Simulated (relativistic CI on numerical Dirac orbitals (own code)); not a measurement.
# One change at a time: U⁸³⁺

Base calculation: Dirac-Coulomb-Breit CI, KLI orbitals optimised for each configuration, QED by a radiative potential, unscaled Slater integrals.

CI space (outside the closed core 1s2): 2s2.2p5, 2s.2p6, 2s2.2p4.3s, 2s2.2p4.3p, 2p6.3s, 2s2.2p4.3d, 2p6.3p, 2p6.3d, 2s.2p5.3s, 2s.2p5.3p, 2s.2p5.3d, 2s2.2p4.4s, 2s2.2p4.4p, 2s2.2p4.4d, 2s2.2p4.4f, 2s2.2p3.3s2, 2s2.2p3.3s.3p, 2s2.2p4.5s, 2s2.2p3.3s.3d, 2s2.2p4.5p, 2s2.2p3.3p2, 2s2.2p4.5d, 2s2.2p4.5f, 2s2.2p4.5g, 2s.2p5.4s, 2s2.2p3.3p.3d, 2s.2p5.4p, 2s.2p4.3s2, 2s2.2p3.3d2, 2s.2p5.4d, 2s.2p5.4f, 2s.2p4.3s.3p, 2s.2p4.3s.3d, 2s.2p4.3p2, 2s.2p4.3p.3d, 2s.2p5.5s. Levels of other configurations are missing.

Variants: (1) valence Slater integrals scaled by 0.9; (2) Breit term removed. Shifts of the energy above 2s2.2p5 2P°_3/2, in eV, for the lowest level and the first level of each name with at least 55 % of one term (blank where a level changes its place among those of its configuration and J or its character, or is not in the variant):

| Level | Base | Δ(1) | Δ(2) |
| --- | --- | --- | --- |
| 2s2.2p5 2P°_3/2 | 0.0 | 0.0 | 0.0 |
| 2s2.2p5 2P°_1/2 | 3916.0 | +0.2 | +41.6 |
| 2s.2p6 2S_1/2 | 4602.3 | +0.2 | +2.0 |
| 2s2.2p4.3s 4P_5/2 | 13045.9 | +1.5 | +35.4 |
| 2s2.2p4.3s 2P_3/2 | 13061.2 | +0.1 | +34.1 |
| 2s2.2p4.3s 2S_1/2 | 13137.6 | -5.7 | +17.2 |
| 2s2.2p4.3p 2P°_1/2 | 13329.0 | -4.4 | +6.6 |
| 2s2.2p4.3p 4D°_7/2 | 14357.4 | +1.6 | +38.4 |
| 2s2.2p4.3d 2D_3/2 | 14639.6 | -5.5 | +20.9 |
| 2s2.2p4.3d 4F_9/2 | 14793.1 | +1.9 | +46.8 |
| 2s2.2p4.3d 2P_1/2 | 14812.8 | +0.4 | +41.5 |
| 2s2.2p4.3s 4P_3/2 | 16985.7 | +3.2 | +69.3 |
| 2s2.2p4.3s 2P_1/2 | 16998.9 | +1.8 | +69.6 |
| 2s2.2p4.3s 2D_5/2 | 17004.1 | -0.4 | +86.4 |

At this charge energies of transitions that change n are usually good to better than 1 %, and those within a shell (Δn = 0) to a few per cent.

Ionisation energy from one configuration of each of the two ions, the ground ones as tabulated or assumed: base 25675.6 eV; Breit term removed 25723.8 eV. The NIST ASD value (theoretical) is 25680 ± 190 eV.

LS names give the leading component of a level, which can be under half, so a name can repeat, a term be missing and a line seem to break the LS rules.

Time and hardware: 3 timed runs behind this took 1.2 to 2.9 s of wall time each, on one thread (processor not recorded).
